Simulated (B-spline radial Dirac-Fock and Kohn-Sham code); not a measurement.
## Ionisation of each subshell: Rh⁷⁺

System: the Rh⁷⁺ ion, 1s2 2s2 2p6 3s2 3p6 3d10 4s2 4p6 4d2, inside a Watson sphere of charge -7 and radius 3 Å (a model of the Madelung potential; inside it an electron's potential energy is raised by 33.6 eV); nuclear rms radius 4.4945 fm (A = 103).

Input of the calculation (task.json; shells as n, l, electrons):

```json
{"items": [{
  "Z": 45,
  "q": 7,
  "cfg": [[1, 0, 2], [2, 0, 2], [2, 1, 6], [3, 0, 2], [3, 1, 6], [3, 2, 10], [4, 0, 2], [4, 1, 6], [4, 2, 2]],
  "A": 103,
  "rrms": 4.4945,
  "watson": [-7, 3.0],
  "do": ["binding"]
}]}
```

Launch: `python xray_run.py task.json out`

Method: multi-electron Dirac-Fock with separately optimised hole states, Breit and Lamb-shift corrections added in first order. Computed with an atomic code on a B-spline grid. Electron correlation is not included. Energies are counted from the vacuum level.

All terms are in eV, carry their sign (relaxation lowers the binding energy) and add up to the binding energy; ⟨r⟩ is the mean radius of the orbital in the initial state.

| subshell | −ε (Koopmans) | relaxation | Breit | self-energy | vacuum polarisation | binding energy | ⟨r⟩ (bohr) |
| --- | --- | --- | --- | --- | --- | --- | --- |
| K (1s) | 23443.3 | -55.31 | -45.38 | -25.90 | 3.16 | 23319.9 | 0.033 |
| L1 (2s) | 3553.0 | -26.31 | -3.98 | -3.05 | 0.34 | 3520.0 | 0.141 |
| L2 (2p1/2) | 3285.2 | -29.39 | -6.76 | 0.26 | -0.01 | 3249.3 | 0.120 |
| L3 (2p3/2) | 3139.8 | -28.51 | -4.47 | -0.02 | -0.02 | 3106.8 | 0.125 |
| M1 (3s) | 738.3 | -7.80 | -0.53 | -0.58 | 0.06 | 729.4 | 0.388 |
| M2 (3p1/2) | 632.2 | -8.12 | -0.96 | 0.05 | 0.00 | 623.1 | 0.381 |
| M3 (3p3/2) | 606.2 | -7.80 | -0.55 | 0.00 | -0.01 | 597.9 | 0.391 |
| M4 (3d3/2) | 419.6 | -8.95 | -0.24 | 0.06 | 0.00 | 410.5 | 0.367 |
| M5 (3d5/2) | 414.6 | -8.82 | -0.07 | 0.04 | 0.00 | 405.8 | 0.370 |
| N1 (4s) | 176.0 | -1.14 | -0.09 | -0.11 | 0.01 | 174.7 | 0.946 |
| N2 (4p1/2) | 138.5 | -1.07 | -0.15 | 0.01 | 0.00 | 137.3 | 0.999 |
| N3 (4p3/2) | 133.8 | -1.01 | -0.08 | 0.00 | 0.00 | 132.7 | 1.021 |
| N4,5 (4d) | 81.37 | -0.66 | 0.00 | 0.01 | 0.00 | 80.72 | 1.179 |

For the deepest level, K (1s), the Breit terms make up -0.195 % of the binding energy, QED -0.098 % and orbital relaxation -0.237 %.

Spin-orbit splittings: 2p 142.5 eV, 3p 25.27 eV, 3d 4.76 eV, 4p 4.53 eV.
